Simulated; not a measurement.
Bk IV, configuration [Rn] 5f8 (the NIST ground configuration). Calculated with a radial shooting solver on a logarithmic mesh with Libxc functionals: Dirac Kohn-Sham, BLYP, spin-unpolarised, spherical densities, finite nucleus; open shells fill j = l - 1/2 first; Fermi nuclear charge, rms radius 5.82 fm (estimated from 0.836 A^(1/3) + 0.57 fm).

Unscreened Slater integrals over Kohn-Sham orbitals (cm^-1). Large and small components are both included.

integral          value
F0(5f7/2,5f7/2)  168800
F2(5f7/2,5f7/2)   83278
F4(5f7/2,5f7/2)   54153
F6(5f7/2,5f7/2)   39675
F0(5f7/2,5f5/2)  171110
F2(5f7/2,5f5/2)   84478
F4(5f7/2,5f5/2)   54967
G2(5f7/2,5f5/2)   84357
G4(5f7/2,5f5/2)   54904
G6(5f7/2,5f5/2)   40242
F0(5f7/2,6p3/2)  132050
F2(5f7/2,6p3/2)   57505
G2(5f7/2,6p3/2)   37038
G4(5f7/2,6p3/2)   27424
F0(5f7/2,6p1/2)  146830
G4(5f7/2,6p1/2)   37150
F0(5f5/2,5f5/2)  173500
F2(5f5/2,5f5/2)   85792
F4(5f5/2,5f5/2)   55875
F0(5f5/2,6p3/2)  133020
F2(5f5/2,6p3/2)   56983
G2(5f5/2,6p3/2)   35503
G4(5f5/2,6p3/2)   26470
F0(5f5/2,6p1/2)  148190
G2(5f5/2,6p1/2)   50123
F0(6p3/2,6p3/2)  116370
F2(6p3/2,6p3/2)   63763
F0(6p3/2,6p1/2)  124390
G2(6p3/2,6p1/2)   63121
F0(6p1/2,6p1/2)  135240

Timing: the run behind this took 0.2 s (wall time) on one thread of Intel Xeon Platinum 8488C. The host was shared, so the time is rough.
